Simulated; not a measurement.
Consider the ligand exchange at a Ge–C bond: `[SiH3]S[CH2][GeH3]` + `CO[SiH2]N` → `CO[SiH2][NH][GeH3]` + `CS[SiH3]`.

Gas-phase electronic energies from the program, PBE0-D4/def2-TZVP geometries. CCSD(T)/CBS is the MP2 limit (def2-TZVPP, def2-QZVPP) plus CCSD(T) − MP2 in def2-TZVPP, frozen cores. This one scheme is used for every species. For Ge outer-core shells are correlated without core-valence functions, which leaves a few kJ/mol of doubt a bond. Scalar relativity is left out up to krypton. One conformer a species, not always the lowest.

```tsv
species	HF/CBS(def2) energy (Eh)
`[SiH3]S[CH2][GeH3]`	-2804.47604
`CO[SiH2]N`	-460.36411
`CO[SiH2][NH][GeH3]`	-2536.94745
`CS[SiH3]`	-727.90696
```

Problem. Work out ΔE.

Solution. ΔE = (-2536.94745) + (-727.90696) − (-2804.47604) − (-460.36411) = -0.01426 Eh = -37.4 kJ/mol. CCSD(T)/CBS gives -21.0 kJ/mol.

Largest T1 diagnostic among the species: 0.011.

In def2-TZVPP, CCSD(T) changes the Hartree–Fock value by +12.2 kJ/mol (the triples alone add +1.3 kJ/mol) and MP2 changes it by +14.2 kJ/mol.

Wall-clock times of runs on species here: PBE0-D4/def2-TZVP vibrational analysis (2 runs), 39 s to 3.5 min each. They ran on 4 threads of Arm Neoverse V2 (where recorded). Some shared hosts; development build.
